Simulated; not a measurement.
Program: an electronic-structure code.

input.yaml

```yaml
crystal:
  lattice:
    - [7.398, 0.0, 0.0]
    - [-3.699, 6.406856, 0.0]
    - [0.0, 0.0, 11.0]
  atoms:
    - { symbol: C, position: [-0.01601731, -0.00755852, 0.08628379] }
    - { symbol: C, position: [0.20684015, 0.10287178, 0.08484227] }
    - { symbol: C, position: [-0.01601064, 0.32483867, 0.08627336] }
    - { symbol: C, position: [0.20685154, 0.43727466, 0.08482081] }
    - { symbol: C, position: [-0.01849367, 0.65740264, 0.09208698] }
    - { symbol: C, position: [0.2060076, 0.7696505, 0.13013724] }
    - { symbol: C, position: [0.318576, -0.00561382, 0.09272112] }
    - { symbol: C, position: [0.53885767, 0.10284693, 0.08447362] }
    - { symbol: C, position: [0.31767905, 0.32548893, 0.07985923] }
    - { symbol: C, position: [0.53984126, 0.43656378, 0.07900381] }
    - { symbol: C, position: [0.31858673, 0.65749345, 0.09269258] }
    - { symbol: C, position: [0.53885743, 0.76929439, 0.08445745] }
    - { symbol: C, position: [0.65154819, -0.00758385, 0.08602224] }
    - { symbol: C, position: [0.87322973, 0.10326446, 0.08559532] }
    - { symbol: C, position: [0.65081403, 0.32558615, 0.07948457] }
    - { symbol: C, position: [0.87358405, 0.43749339, 0.08439788] }
    - { symbol: C, position: [0.65081461, 0.65852025, 0.07947914] }
    - { symbol: C, position: [0.8735806, 0.76938531, 0.08440026] }
    - { symbol: O, position: [0.19238719, 0.76272107, 0.26641759] }
    - { symbol: H, position: [0.3350223, 0.83598403, 0.29746001] }
magnetization:
  spin_polarized: true
basis:
  ecutwfc: 420.0
kpoints:
  mp_grid: { grid: [2, 2, 1] }
hamiltonian:
  xc: pbe
  pseudopotentials: { kind: paw, paw: { folder: soft_1 } }
scf:
  occupations: { method: gaussian, width: 0.02 }
  lower_state_search: "off"
  max_iter: 83
neb:
  images: 0
  f_tol: 0.05
  max_iterations: 8
  order_check: false
  spring: 100.0
  optimiser: fire
  final_atoms:
    - { symbol: C, position: [-0.01849367, -0.00926403, 0.09208698] }
    - { symbol: C, position: [0.2060076, 0.10298383, 0.13013724] }
    - { symbol: C, position: [-0.01601731, 0.32577481, 0.08628379] }
    - { symbol: C, position: [0.20684015, 0.43620511, 0.08484227] }
    - { symbol: C, position: [-0.01601064, 0.658172, 0.08627336] }
    - { symbol: C, position: [0.20685154, 0.77060799, 0.08482081] }
    - { symbol: C, position: [0.31858673, -0.00917322, 0.09269258] }
    - { symbol: C, position: [0.53885743, 0.10262772, 0.08445745] }
    - { symbol: C, position: [0.318576, 0.32771951, 0.09272112] }
    - { symbol: C, position: [0.53885767, 0.43618026, 0.08447362] }
    - { symbol: C, position: [0.31767905, 0.65882226, 0.07985923] }
    - { symbol: C, position: [0.53984126, 0.76989711, 0.07900381] }
    - { symbol: C, position: [0.65081461, -0.00814642, 0.07947914] }
    - { symbol: C, position: [0.8735806, 0.10271864, 0.08440026] }
    - { symbol: C, position: [0.65154819, 0.32574948, 0.08602224] }
    - { symbol: C, position: [0.87322973, 0.43659779, 0.08559532] }
    - { symbol: C, position: [0.65081403, 0.65891948, 0.07948457] }
    - { symbol: C, position: [0.87358405, 0.77082672, 0.08439788] }
    - { symbol: O, position: [0.19238719, 1.0960544, 0.26641759] }
    - { symbol: H, position: [0.3350223, 1.16931736, 0.29746001] }
```

Launched with:

```bash
$ dft run input.yaml --threads 2 --pin off --max-ram 5120MiB --backend cpu --events-out ev --progress --plain --runs-dir out
```

Question: Does this input run?

Answer: The input was rejected before any iteration.

```
Error: invalid value for `neb.images`: must be ≥ 1; got 0
```

Timing: the PBE path search behind this (20 atoms in its input) lasted 0.02 s of wall time on 2 threads of Intel Xeon 6975P-C (Granite Rapids). The host was shared, and the program was a development build.
